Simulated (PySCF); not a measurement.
CLiN, neutral, multiplicity 1. Atoms are numbered in the order given.

```xyz
3

Li     0.0000     0.0000     1.8816
C      0.0000     0.0000    -1.0709
N      0.0000     0.0000     0.1116
```

Geometry: PBE-D3(BJ)/def2-TZVPD.

All values below come from B3LYP/def2-TZVPD in PySCF.

ESP charges are fitted to the potential on shells at 1.4 to 2.0 van der Waals radii. Atomic charges (e):

| atom | meta-Löwdin | IAO | ESP fit |
|---|---|---|---|
| Li1 | 0.81 | 0.85 | … |
| C2 | -0.21 | -0.20 | … |
| N3 | -0.60 | -0.66 | … |

Question: Some entries are withheld; supply them. (An estimate is asked for; the answer gives what the named calculation found.)

Answer: 
- Li1, ESP fit: 0.78
- C2, ESP fit: -0.34
- N3, ESP fit: -0.44
